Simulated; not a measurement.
`C[S][Ge][OH]` + dimethylamine → `CN(C)C` + `[OH][Ge][SH]`  (substitution at a C–S bond)

Calculated with an electronic-structure code (gas phase, PBE0-D4/def2-TZVP geometries, no zero-point term in ΔE). CBS: MP2 limit from def2 TZ/QZ plus the TZ coupled-cluster correction, frozen cores. Functionals use def2-TZVPP. B3LYP here is the variant with VWN-RPA as its local correlation; programs differ in this. For Ge outer-core shells are correlated without core-valence functions, which leaves a few kJ/mol of doubt a bond. Scalar relativity is left out up to krypton. One conformer a species, not always the lowest.

```json
{"level": "PBE-D4", "ΔE (kJ/mol)": "5.3", "difference from CCSD(T)/CBS": "2.3"}
{"level": "r2SCAN-D4", "ΔE (kJ/mol)": "3.0", "difference from CCSD(T)/CBS": "0.0"}
{"level": "PBE0-D4", "ΔE (kJ/mol)": "4.2", "difference from CCSD(T)/CBS": "1.2"}
{"level": "B3LYP-D4", "ΔE (kJ/mol)": "2.9", "difference from CCSD(T)/CBS": "-0.1"}
{"level": "ωB97X-V", "ΔE (kJ/mol)": "0.4", "difference from CCSD(T)/CBS": "-2.6"}
{"level": "ωB97M-V", "ΔE (kJ/mol)": "0.9", "difference from CCSD(T)/CBS": "-2.1"}
{"level": "B2PLYP", "ΔE (kJ/mol)": "2.9", "difference from CCSD(T)/CBS": "-0.1"}
{"level": "PBE", "ΔE (kJ/mol)": "6.3", "difference from CCSD(T)/CBS": "3.3"}
{"level": "r2SCAN", "ΔE (kJ/mol)": "3.4", "difference from CCSD(T)/CBS": "0.4"}
{"level": "PBE0", "ΔE (kJ/mol)": "5.0", "difference from CCSD(T)/CBS": "2.0"}
{"level": "B3LYP", "ΔE (kJ/mol)": "4.3", "difference from CCSD(T)/CBS": "1.3"}
{"level": "HF/def2-TZVPP", "ΔE (kJ/mol)": "0.6", "difference from CCSD(T)/CBS": "-2.4"}
{"level": "MP2/def2-TZVPP", "ΔE (kJ/mol)": "0.7", "difference from CCSD(T)/CBS": "-2.3"}
{"level": "SCS-MP2/def2-TZVPP", "ΔE (kJ/mol)": "0.4", "difference from CCSD(T)/CBS": "-2.6"}
{"level": "CCSD/def2-TZVPP", "ΔE (kJ/mol)": "-1.8", "difference from CCSD(T)/CBS": "-4.8"}
{"level": "CCSD(T)/def2-TZVPP", "ΔE (kJ/mol)": "-1.1", "difference from CCSD(T)/CBS": "-4.1"}
{"level": "HF/def2-QZVPP", "ΔE (kJ/mol)": "0.5", "difference from CCSD(T)/CBS": "-2.5"}
{"level": "MP2/def2-QZVPP", "ΔE (kJ/mol)": "3.0", "difference from CCSD(T)/CBS": "0.0"}
{"level": "SCS-MP2/def2-QZVPP", "ΔE (kJ/mol)": "2.8", "difference from CCSD(T)/CBS": "-0.2"}
{"level": "HF/CBS(def2)", "ΔE (kJ/mol)": "0.4", "difference from CCSD(T)/CBS": "-2.6"}
{"level": "MP2/CBS(def2)", "ΔE (kJ/mol)": "4.9", "difference from CCSD(T)/CBS": "1.9"}
{"level": "CCSD/CBS(def2)", "ΔE (kJ/mol)": "2.4", "difference from CCSD(T)/CBS": "-0.6"}
{"level": "CCSD(T)/CBS", "ΔE (kJ/mol)": "3.0", "difference from CCSD(T)/CBS": "0"}
```

Largest T1 diagnostic among the species: 0.015.

CCSD(T)/CBS has its own doubt, a few kJ/mol and more with outer-core shells, so smaller differences from it don't rank the levels.

Wall-clock times of runs on species here (5 to 13 atoms): PBE-D4/def2-TZVPP single point (4 runs), 1.8 to 4.2 s each on 2 to 4 threads; B3LYP-D4/def2-TZVPP single point (4 runs), 2.3 to 9.5 s each on 2 to 4 threads; wB97X-V/def2-TZVPP single point (4 runs), 4.9 to 13 s each on 2 to 4 threads; MP2/def2-QZVPP single point (3 runs), 10 to 24 s each on 2 to 4 threads; PBE0-D4/def2-TZVP relaxation (4 runs), 12 to 24 s each on 2 to 4 threads, plus one NVIDIA H100 GPU for one of the runs; PBE0-D4/def2-TZVP vibrational analysis (3 runs), 52 s to 2.4 min each on 2 to 4 threads. They ran on AMD EPYC 7R13 or Intel Xeon Platinum 8488C (where recorded). Some hosts and some GPUs were shared, and the program was a development build.
